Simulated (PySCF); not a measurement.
A geometry optimisation, step by step.

Species: Zr(C5H4CHO)Cl3, C6H5Cl3OZr (singlet state).
Bonds: Zr1–C2, Zr1–C5, Zr1–C6, Zr1–C7, Zr1–C8, Zr1–Cl14, Zr1–Cl15, Zr1–Cl16, C2–C3, C2–C5, C2–C8, C3–O4, C5–C6, C6–C7, C7–C8. Hydrogens: H9 on C3; H10 on C5; H11 on C6; H12 on C7; H13 on C8.

Method: PySCF 2.14.0, PBE0-D3(BJ)/def2-SVP geometry optimisation, gas phase, def2 core potentials past Kr; density fitting, grid level 1; the optimiser is geomeTRIC in internal coordinates, started from a GFN1-xTB structure with every atom displaced at random (about 0.03 Å). 7 of its 12 geometries are shown. The frame can shift and turn from step to step; on so coarse a grid that alone can change the energy by a few meV, and forces under 0.02 eV/Å are noise.

Step 0: E = -47165.6491 eV, largest atomic force 8.940 eV/Å
```
atom  x, y, z in Å  |  force x, y, z in eV/Å
Zr1     0.482   -0.043   -1.473   -1.935   2.152   0.043
C2     -0.806   -0.048    0.632    2.111   1.566  -0.012
C3     -2.306   -0.172    0.756    5.516   7.008   0.062
O4     -2.709   -1.223    0.785   -4.734  -7.582   0.166
C5      0.110   -1.163    0.612   -0.599   1.366   1.177
C6      1.415   -0.621    0.659    0.439  -1.307   0.788
C7      1.381    0.783    0.684   -0.290   0.625   0.626
C8      0.043    1.176    0.663   -3.338  -0.157   0.566
H9     -2.788    0.815    0.959   -0.729  -0.094  -0.202
H10    -0.190   -2.190    0.770    0.011  -0.339  -0.379
H11     2.311   -1.226    0.804    0.101   0.033  -0.317
H12     2.213    1.465    0.823    0.292  -0.038  -0.297
H13    -0.474    2.198    0.765    1.292  -1.403  -0.432
Cl14    2.480    0.084   -2.402    2.769   0.058  -1.073
Cl15   -0.625    1.833   -2.439    0.061  -0.049   0.129
Cl16   -0.571   -1.702   -2.531   -0.965  -1.838  -0.844
```

Step 2: E = -47166.6504 eV, largest atomic force 1.852 eV/Å
```
atom  x, y, z in Å  |  force x, y, z in eV/Å
Zr1     0.476   -0.032   -1.487    0.023   0.288  -1.377
C2     -0.780   -0.014    0.650   -0.236  -0.042   0.098
C3     -2.260   -0.112    0.752    0.210  -1.839  -0.035
O4     -2.766   -1.226    0.746   -0.020   1.837   0.049
C5      0.108   -1.129    0.655   -0.254  -0.303   0.742
C6      1.421   -0.628    0.708    0.092  -0.037   0.434
C7      1.356    0.792    0.718    0.103   0.270   0.232
C8      0.000    1.164    0.681   -0.031  -0.812   0.243
H9     -2.820    0.858    0.901    0.046  -0.492  -0.171
H10    -0.198   -2.167    0.793   -0.025   0.066  -0.374
H11     2.320   -1.234    0.834    0.021   0.080  -0.259
H12     2.195    1.479    0.835    0.039  -0.075  -0.268
H13    -0.473    2.116    0.752    0.025   1.101  -0.166
Cl14    2.640    0.084   -2.473   -0.317  -0.100   0.369
Cl15   -0.624    1.837   -2.430    0.081  -0.120   0.126
Cl16   -0.630   -1.823   -2.570    0.242   0.179   0.358
```

Step 4: E = -47166.8800 eV, largest atomic force 0.332 eV/Å
```
atom  x, y, z in Å  |  force x, y, z in eV/Å
Zr1     0.503   -0.048   -1.471   -0.078   0.300  -0.085
C2     -0.804   -0.024    0.660    0.218  -0.043   0.063
C3     -2.272   -0.116    0.667   -0.226   0.241  -0.031
O4     -2.893   -1.144    0.669    0.065  -0.286  -0.005
C5      0.086   -1.133    0.727    0.150   0.091   0.214
C6      1.399   -0.622    0.784   -0.031  -0.064   0.073
C7      1.334    0.802    0.752   -0.155  -0.105   0.069
C8     -0.025    1.171    0.688   -0.128  -0.060   0.037
H9     -2.800    0.864    0.702    0.006   0.177  -0.047
H10    -0.221   -2.176    0.778   -0.008  -0.024  -0.112
H11     2.312   -1.212    0.857    0.028  -0.002  -0.065
H12     2.185    1.481    0.791    0.009   0.001  -0.076
H13    -0.435    2.183    0.671    0.102  -0.062  -0.083
Cl14    2.698    0.018   -2.290    0.070  -0.069   0.039
Cl15   -0.561    1.803   -2.450   -0.012   0.025  -0.014
Cl16   -0.541   -1.880   -2.470   -0.010  -0.121   0.023
```

Step 6: E = -47166.9073 eV, largest atomic force 0.151 eV/Å
```
atom  x, y, z in Å  |  force x, y, z in eV/Å
Zr1     0.511   -0.046   -1.449   -0.047   0.118   0.082
C2     -0.814   -0.012    0.667   -0.012  -0.015   0.031
C3     -2.288   -0.092    0.609   -0.028   0.014   0.020
O4     -2.900   -1.128    0.631    0.028   0.005   0.000
C5      0.069   -1.126    0.766    0.002  -0.010  -0.032
C6      1.384   -0.627    0.824    0.016  -0.008  -0.027
C7      1.325    0.796    0.773    0.004  -0.063  -0.009
C8     -0.028    1.175    0.692    0.084   0.030  -0.043
H9     -2.808    0.897    0.565    0.005   0.001  -0.032
H10    -0.248   -2.168    0.773   -0.001   0.002   0.010
H11     2.297   -1.220    0.871   -0.005  -0.011   0.022
H12     2.184    1.466    0.777   -0.011   0.009   0.013
H13    -0.400    2.198    0.625   -0.051  -0.026  -0.002
Cl14    2.734   -0.040   -2.200    0.015  -0.014  -0.019
Cl15   -0.529    1.807   -2.452   -0.007  -0.009  -0.011
Cl16   -0.523   -1.914   -2.407    0.007  -0.024  -0.002
```

Step 7: E = -47166.9095 eV, largest atomic force 0.063 eV/Å
```
atom  x, y, z in Å  |  force x, y, z in eV/Å
Zr1     0.508   -0.040   -1.445   -0.012   0.062   0.001
C2     -0.813   -0.011    0.670   -0.021  -0.018   0.024
C3     -2.286   -0.089    0.606    0.014  -0.043   0.001
O4     -2.895   -1.127    0.635    0.005   0.061   0.006
C5      0.069   -1.127    0.767   -0.021  -0.016  -0.023
C6      1.384   -0.631    0.824    0.017  -0.008  -0.013
C7      1.328    0.792    0.776    0.018  -0.023  -0.011
C8     -0.024    1.175    0.694    0.054  -0.012  -0.014
H9     -2.805    0.900    0.543   -0.004  -0.024  -0.014
H10    -0.250   -2.168    0.770    0.000   0.005   0.011
H11     2.296   -1.227    0.870   -0.004  -0.004   0.016
H12     2.187    1.463    0.781   -0.004  -0.001   0.011
H13    -0.400    2.194    0.628   -0.035   0.031   0.000
Cl14    2.730   -0.040   -2.205   -0.021  -0.004   0.003
Cl15   -0.536    1.814   -2.445   -0.003  -0.013  -0.008
Cl16   -0.527   -1.911   -2.402    0.017   0.008   0.011
```

Step 9: E = -47166.9108 eV, largest atomic force 0.037 eV/Å
```
atom  x, y, z in Å  |  force x, y, z in eV/Å
Zr1     0.501   -0.022   -1.443    0.010   0.001  -0.036
C2     -0.809   -0.014    0.675    0.000  -0.004  -0.011
C3     -2.283   -0.086    0.603    0.015   0.007   0.004
O4     -2.898   -1.119    0.655   -0.011   0.000   0.005
C5      0.068   -1.133    0.761   -0.006  -0.002   0.001
C6      1.385   -0.643    0.818    0.009  -0.017   0.005
C7      1.335    0.781    0.780   -0.005   0.015  -0.003
C8     -0.016    1.169    0.701   -0.028  -0.015   0.014
H9     -2.796    0.903    0.508   -0.001  -0.005   0.001
H10    -0.254   -2.173    0.759    0.000   0.001   0.005
H11     2.294   -1.243    0.864    0.001   0.001  -0.002
H12     2.196    1.450    0.792    0.006  -0.010   0.003
H13    -0.397    2.188    0.643    0.018   0.015   0.005
Cl14    2.719   -0.028   -2.214   -0.009   0.009   0.008
Cl15   -0.550    1.831   -2.437   -0.002  -0.005  -0.005
Cl16   -0.529   -1.895   -2.402    0.004   0.008   0.006
```

Step 11: E = -47166.9108 eV, largest atomic force under 0.02 eV/Å
```
atom  x, y, z in Å  |  force x, y, z in eV/Å
Zr1     0.498   -0.013   -1.447    0.003  -0.001   0.009
C2     -0.808   -0.016    0.676    0.006   0.005  -0.017
C3     -2.282   -0.081    0.608   -0.008   0.011   0.004
O4     -2.904   -1.110    0.669    0.001  -0.011   0.002
C5      0.065   -1.138    0.754    0.008   0.005   0.004
C6      1.385   -0.652    0.812   -0.004  -0.006   0.003
C7      1.339    0.772    0.782   -0.007   0.000   0.001
C8     -0.011    1.165    0.707   -0.014   0.000   0.003
H9     -2.791    0.909    0.508    0.001   0.008   0.003
H10    -0.260   -2.178    0.750   -0.003   0.000  -0.003
H11     2.291   -1.256    0.855    0.001  -0.002  -0.006
H12     2.202    1.436    0.799    0.002  -0.003  -0.002
H13    -0.388    2.186    0.657    0.013  -0.006   0.002
Cl14    2.715   -0.016   -2.217    0.008   0.006  -0.002
Cl15   -0.553    1.841   -2.436   -0.003   0.000  -0.001
Cl16   -0.532   -1.882   -2.410   -0.003  -0.006  -0.001
```

**Question.** Summarise the path.

**Answer.** The energy falls by 1.2617 eV from step 0 to step 11; nine tenths of that is first reached at step 3. It never rises by more than 0.2 meV. The largest force goes from 8.940 to under 0.02 eV/Å. Among the bonds Zr1–Cl14 changes most, from 2.207 to 2.347 Å; the atoms move by 0.124 Å rms after alignment.

**Question.** Follow the three bonds and two angles with the largest change from start to end.

**Answer.** 
```csv
step,E above end (eV),largest force (eV/Å),Zr1–Cl14 (Å),Zr1–C5 (Å),Zr1–C6 (Å),O4–C3–H9 (°),Zr1–C5–H10 (°)
0,1.2617,8.940,2.207,2.397,2.398,131.7,127.9
1,0.5913,3.970,2.289,2.409,2.421,119.8,127.2
2,0.2604,1.852,2.380,2.435,2.463,125.3,125.6
3,0.0945,0.754,2.357,2.459,2.478,121.8,123.5
4,0.0307,0.332,2.343,2.487,2.494,120.5,120.5
5,0.0090,0.275,2.341,2.502,2.503,121.3,118.3
6,0.0034,0.151,2.346,2.504,2.503,121.7,118.0
7,0.0013,0.063,2.349,2.503,2.503,122.0,118.0
8,0.0002,0.049,2.349,2.503,2.504,121.9,118.1
9,0.0000,0.037,2.348,2.506,2.506,121.8,118.3
10,0.0000,0.028,2.347,2.508,2.508,121.7,118.4
11,0.0000,under 0.02,2.347,2.509,2.509,121.7,118.4
```

What follows is the cost of the whole optimisation. On Arm Neoverse V2, one thread, no GPU, on a shared host, this took 6.4 min and 1.3 GiB of memory at its peak.
